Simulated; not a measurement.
Es87+, 12 electrons, occupied as [Ne] 3s2. Calculated with a radial shooting solver on a logarithmic mesh with Libxc functionals: Dirac Kohn-Sham, BLYP, spin-unpolarised, spherical densities, finite nucleus; Fermi nuclear charge, rms radius 5.85 fm (estimated from 0.836 A^(1/3) + 0.57 fm).

Unscreened Slater integrals over Kohn-Sham orbitals (cm^-1). Large and small components are both included. Empty in this configuration: 3p1/2.

| integral | value |
|---|---|
| F0(3s1/2,3s1/2) | 1612800 |
| F0(3s1/2,2p3/2) | 2087400 |
| G1(3s1/2,2p3/2) | 222690 |
| F0(3s1/2,2p1/2) | 2192400 |
| G1(3s1/2,2p1/2) | 226650 |
| F0(3s1/2,2s1/2) | 2106900 |
| G0(3s1/2,2s1/2) | 223010 |
| F0(3s1/2,3p1/2) | 1673000 |
| G1(3s1/2,3p1/2) | 997120 |
| F0(2p3/2,2p3/2) | 3951600 |
| F2(2p3/2,2p3/2) | 1874900 |
| F0(2p3/2,2p1/2) | 4392700 |
| G2(2p3/2,2p1/2) | 1743200 |
| F0(2p3/2,2s1/2) | 3950600 |
| G1(2p3/2,2s1/2) | 2241600 |
| F0(2p3/2,3p1/2) | 2252700 |
| G2(2p3/2,3p1/2) | 259530 |
| F0(2p1/2,2p1/2) | 5093400 |
| F0(2p1/2,2s1/2) | 4419600 |
| G1(2p1/2,2s1/2) | 2113300 |
| F0(2p1/2,3p1/2) | 2392500 |
| G0(2p1/2,3p1/2) | 312000 |
| F0(2s1/2,2s1/2) | 4028000 |
| F0(2s1/2,3p1/2) | 2265000 |
| G1(2s1/2,3p1/2) | 201060 |
| F0(3p1/2,3p1/2) | 1751200 |

Time and hardware: the run behind this took 0.04 s (wall time) on one thread (processor not recorded).
